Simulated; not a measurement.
Computed with an electronic-structure code on PBE0-D4/def2-TZVP structures; ΔE is electronic, products minus reactants. CBS: MP2 limit from def2 TZ/QZ plus the TZ coupled-cluster correction, frozen cores. This one scheme is used for every species. DFT in def2-TZVPP. Each species was taken in one conformer, which may not be the lowest.

`NC(O)[SiH2]F` + NH₃ → `NC(N)O` + `F[SiH3]`  (substitution at a C–Si bond)

```json
{"level": "LDA (SPW92)", "ΔE (kJ/mol)": "13.8", "difference from CCSD(T)/CBS": "-2.9"}
{"level": "PBE-D4", "ΔE (kJ/mol)": "21.7", "difference from CCSD(T)/CBS": "5.0"}
{"level": "r2SCAN0-D4", "ΔE (kJ/mol)": "14.2", "difference from CCSD(T)/CBS": "-2.5"}
{"level": "CAM-B3LYP-D4", "ΔE (kJ/mol)": "13.9", "difference from CCSD(T)/CBS": "-2.8"}
{"level": "PBE-QIDH", "ΔE (kJ/mol)": "11.9", "difference from CCSD(T)/CBS": "-4.8"}
{"level": "revPBE", "ΔE (kJ/mol)": "19.0", "difference from CCSD(T)/CBS": "2.3"}
{"level": "r2SCAN", "ΔE (kJ/mol)": "15.7", "difference from CCSD(T)/CBS": "-1.0"}
{"level": "PBE0", "ΔE (kJ/mol)": "14.4", "difference from CCSD(T)/CBS": "-2.3"}
{"level": "BHLYP", "ΔE (kJ/mol)": "8.2", "difference from CCSD(T)/CBS": "-8.5"}
{"level": "CAM-B3LYP", "ΔE (kJ/mol)": "10.7", "difference from CCSD(T)/CBS": "-6.0"}
{"level": "CCSD(T)/def2-SVP", "ΔE (kJ/mol)": "-5.2", "difference from CCSD(T)/CBS": "-21.9"}
{"level": "HF/def2-TZVPP", "ΔE (kJ/mol)": "-2.1", "difference from CCSD(T)/CBS": "-18.8"}
{"level": "SCS-MP2/def2-TZVPP", "ΔE (kJ/mol)": "9.9", "difference from CCSD(T)/CBS": "-6.8"}
{"level": "CCSD/def2-TZVPP", "ΔE (kJ/mol)": "10.9", "difference from CCSD(T)/CBS": "-5.8"}
{"level": "SCS-MP2/def2-QZVPP", "ΔE (kJ/mol)": "12.5", "difference from CCSD(T)/CBS": "-4.2"}
{"level": "HF/CBS(def2)", "ΔE (kJ/mol)": "-1.9", "difference from CCSD(T)/CBS": "-18.6"}
{"level": "CCSD(T)/CBS", "ΔE (kJ/mol)": "16.7", "difference from CCSD(T)/CBS": "0"}
```

Largest T1 diagnostic among the species: 0.011.

In def2-TZVPP, CCSD(T) changes the Hartree–Fock value by +14.4 kJ/mol (the triples alone add +1.5 kJ/mol) and MP2 changes it by +15.3 kJ/mol. From BLYP to BHLYP (50 % exact exchange), in def2-TZVPP and without D4, ΔE moves by −8.3 kJ/mol.

CCSD(T)/CBS has its own doubt, a few kJ/mol and more with outer-core shells, so smaller differences from it don't rank the levels.

Wall times of runs on species here (4 to 11 atoms): PBE0-D4/def2-TZVPP single point (4 runs), 0.46 to 2.1 s each; CAM-B3LYP-D4/def2-TZVPP single point (4 runs), 0.56 to 2.6 s each; B3LYP-D4/def2-TZVPP single point (4 runs), 0.83 to 3.2 s each; PBE0-D4/def2-TZVP relaxation (4 runs), 2.4 to 19 s each; MP2/def2-QZVPP single point (2 runs), 15 s each; PBE0-D4/def2-TZVP vibrational analysis (4 runs), 7.5 s to 1.8 min each. They ran on 2 to 4 threads of various AMD EPYC and Intel Xeon processors (where recorded). Some hosts were shared with other jobs. The program was a development build.
